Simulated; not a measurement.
# Energy profile

The step: C₂H₆BClO ([CH3][CH2][B]([OH])[Cl]) → C₂H₆ (CC) + BClO; bonds formed: C2–H5; bonds broken: B1–C2, O4–H5 (atoms numbered as in the saddle structure below).

```tsv
atom	x (Å)	y (Å)	z (Å)
B1	-0.4177	1.3295	0.5830
C2	0.6036	0.0442	-0.1957
C3	-0.1849	-1.2510	-0.2818
O4	-0.6386	2.3029	-0.2096
H5	0.1072	1.1676	-0.6370
Cl6	-0.8515	0.8972	2.2319
H7	1.1542	0.2119	-1.1397
H8	1.3877	0.0496	0.5641
H9	-0.9668	-1.1831	-1.0406
H10	-0.6603	-1.4831	0.6712
H11	0.4671	-2.0856	-0.5459
```

Electronic energies by CCSD(T) at an estimated basis limit (MP2 extrapolated from triple and quadruple zeta, plus CCSD(T) − MP2 in triple zeta), on PBE0-D4/def2-TZVP structures; C₂H₆BClO, singlet; no counterpoise correction. Program: an electronic-structure code. Basis: def2-TZVPP and def2-QZVPP. Cores are frozen in the correlated methods. Extrapolation: Hartree–Fock as exp(−7.88 √X), correlation as X^−2.97.

Task: Give the profile in eV, counted from the start structure. (An estimate is asked for; the value comes from the calculation.)

Result: The calculation gives:
| point | eV |
| --- | --- |
| start structure | 0.000 |
| saddle | 2.826 |
| end structure | 0.850 |
| separated: BClO (linked as [O][B][Cl]; B1, O4, Cl6; singlet) + C₂H₆ (linked as [CH3][CH3]; C2, C3, H5, H7, H8, H9, H10, H11; singlet) | 0.915 |

T1 diagnostic: at most 0.017.

For scale, one of the runs: CCSD(T)/def2-TZVPP, 250 basis functions, launched by `dft run in.yaml --threads 4 --pin off --events-out ev --progress --plain --max-ram 9574MiB`. The run took 110 s on 4 CPU threads of an Arm Neoverse V2 (shared host), with 5.5 GiB of host memory at its peak.
